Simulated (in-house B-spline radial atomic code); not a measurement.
# Fm: [Xe] 4f14 5d10 5f12 6s2 6p5 7s2 7g1 (an excited or competing configuration)

Method: Dirac-Hartree-Fock, average of configuration, Fermi nucleus of rms radius 5.88517 fm. Calculated with a radial B-spline atomic code at the basis-set limit.

Z_r = [3n² - l(l+1)]/(2<r>); Z_e = n√(-2ε); the last column is Slater's effective charge. Values are occupation-weighted means over j. An effective charge above Z reflects the relativistic contraction of the inner shells.

```tsv
shell	electrons	ε (eV)	<r> (bohr)	Z_r	Z_e	Slater
1s	2	-143040	0.01201	124.95	102.54	99.70
2s	2	-27815	0.04946	121.30	90.43	95.85
2p	6	-22979	0.04713	106.09	82.19	95.85
3s	2	-7303.6	0.1293	104.41	69.51	88.75
3p	6	-5948.8	0.1344	93.01	62.73	88.75
3d	10	-4665.7	0.1248	84.16	55.55	78.85
4s	2	-2003.9	0.279	86.01	48.54	72.25
4p	6	-1549.9	0.3011	76.38	42.69	72.25
4d	10	-1068.1	0.3141	66.86	35.44	60.85
4f	14	-616.72	0.3046	59.09	26.93	49.45
5s	2	-484.9	0.5717	65.59	29.85	42.35
5p	6	-335.42	0.6424	56.82	24.83	42.35
5d	10	-168.58	0.7493	46.04	17.60	28.85
6s	2	-81.343	1.263	42.74	14.67	12.40
6p	5	-43.399	1.572	33.72	10.72	12.40
5f	12	-23.349	1.075	29.30	6.55	18.15
7s	2	-12.089	3.488	21.07	6.60	3.70
7g	1	-0.27769	63.49	1.00	1.00	-
```

The least bound orbital is 7g9/2 at -0.2777 eV, and it is also the most diffuse (<r> = 63.49 bohr). The part-filled 6p shell lies below the filled 7s shell in orbital energy.

Spin-orbit splittings of the orbital energies (j = l + 1/2 above j = l - 1/2 when positive): 2p 5852 eV, 3p 1390 eV, 3d 265.2 eV, 4p 381.6 eV, 4d 68.14 eV, 4f 18.71 eV, 5p 97.7 eV, 5d 14.88 eV, 6p 16.52 eV, 5f 2.12 eV, 7g 3.837e-08 eV.

For the 1s electron the small component carries 15.5 % of the norm, the zero-frequency Breit interaction raises the level by 687.6 eV, self-energy by 496.5 eV, and vacuum polarisation lowers it by 141.1 eV.

The density falls to 0.001 bohr⁻³ at 4.798 bohr; Σ<r²> = 4631.5 bohr² gives, by the non-relativistic formula and without the paramagnetism of open shells, a Langevin diamagnetic susceptibility of -3668×10⁻⁶ cm³/mol.

Run time: the run behind this took 17 s (wall time) on one thread (processor not recorded).
